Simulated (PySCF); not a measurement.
Screening by computed properties: pick the candidate that meets the target.

Species are written as SMILES; each is one conformer at its optimised geometry, gas phase, non-relativistic unless stated. Electronic properties by PySCF.

The conformers computed, where there is a choice (atom-mapped SMILES and torsion angles):
- `[O:1]=[CH:2]/[CH:3]=[C:4](\[O:5][SiH3:6])[O:7][CH:8]([F:9])[F:10]`: O1–C2–C3–C4 -179°, C3–C4–O5–Si6 -177°, C3–C4–O7–C8 -8°, C4–O7–C8–F9 -167°
- `[N:1]#[C:2][CH2:3][C:4]1([Si@H:5]([F:6])[NH:7][SiH3:8])[CH2:9][CH2:10]1`: C2–C3–C4–Si5 -61°, C3–C4–Si5–F6 -168°, C4–Si5–N7–Si8 159°
- `[N:1]#[C:2][Si@@:3]([SiH3:4])([C:5]#[C:6][SiH3:7])[CH2:8][SiH3:9]`: C2–Si3–C8–Si9 62°
- `[CH3:1][CH2:2][CH2:3][CH2:4][SiH2:5][CH:6]([Cl:7])[Cl:8]`: C1–C2–C3–C4 180°, C2–C3–C4–Si5 180°, C3–C4–Si5–C6 180°, C4–Si5–C6–Cl7 -60°
- `[F:1][C:2]([F:3])([F:4])[CH2:5][S:6][SiH2:7][SiH2:8][SiH3:9]`: F1–C2–C5–S6 69°, C2–C5–S6–Si7 -78°, C5–S6–Si7–Si8 -156°, S6–Si7–Si8–Si9 51°
- `[CH3:1][CH2:2][Si@@H:3]([SiH3:4])[SiH2:5][SiH2:6][C:7]#[N:8]`: C1–C2–Si3–Si4 -179°, C2–Si3–Si5–Si6 -39°, Si3–Si5–Si6–C7 -25°

The conformers of `CN[Si@@H]1C[SiH2][SiH2][SiH2]1` aren't listed.

Task: Wanted: HOMO–LUMO gap between 5.7 eV and 7.4 eV (PBE0/pcSseg-1) and HOMO energy above -8 eV (PBE0/pcSseg-1), at GFN2-xTB geometries. Which candidate meets both?
A. `N#CCC1([Si@H](F)N[SiH3])CC1`
B. `C(=O)/C=C(/OC(F)F)O[SiH3]`
C. `N#C[Si@@]([SiH3])(C#C[SiH3])C[SiH3]`
D. `CN[Si@@H]1C[SiH2][SiH2][SiH2]1`

Result: B. Computed values:
```csv
species,HOMO–LUMO gap,HOMO energy
CN[Si@@H]1C[SiH2][SiH2][SiH2]1,5.49 eV,-6.45 eV
C(=O)/C=C(/OC(F)F)O[SiH3],5.90 eV,-7.24 eV
N#C[Si@@]([SiH3])(C#C[SiH3])C[SiH3],7.03 eV,-8.24 eV
N#CCC1([Si@H](F)N[SiH3])CC1,7.79 eV,-7.64 eV
```

Task: Wanted: dipole moment between 3.6 D and 4.3 D (PBE0/pcSseg-1) and smallest rotational constant below 0.46 GHz (GFN2-xTB), at GFN2-xTB geometries. Which candidate meets both?
A. `FC(F)(F)CS[SiH2][SiH2][SiH3]`
B. `[Si@@H](CC)([SiH2][SiH2]C#N)[SiH3]`
C. `O=C/C=C(\O[SiH3])OC(F)F`
D. `N#C[Si@@]([SiH3])(C#C[SiH3])C[SiH3]`
E. `CCCC[SiH2]C(Cl)Cl`

Result: D. Computed values:
```
                            species  dipole moment  smallest rotational constant
                  CCCC[SiH2]C(Cl)Cl         1.97 D                     0.423 GHz
       FC(F)(F)CS[SiH2][SiH2][SiH3]         2.51 D                     0.299 GHz
 [Si@@H](CC)([SiH2][SiH2]C#N)[SiH3]         3.18 D                     0.601 GHz
N#C[Si@@]([SiH3])(C#C[SiH3])C[SiH3]         4.08 D                     0.357 GHz
            O=C/C=C(\O[SiH3])OC(F)F         4.54 D                     0.501 GHz
```

Cost: 7 timed runs behind this (PBE0/pcSseg-1 NMR shielding; inputs of 16 to 21 atoms) needed 40 s to 1.9 min of wall time each (median 87 s), on one thread of various Arm Neoverse processors. The hosts were shared with other jobs, which can slow a run.
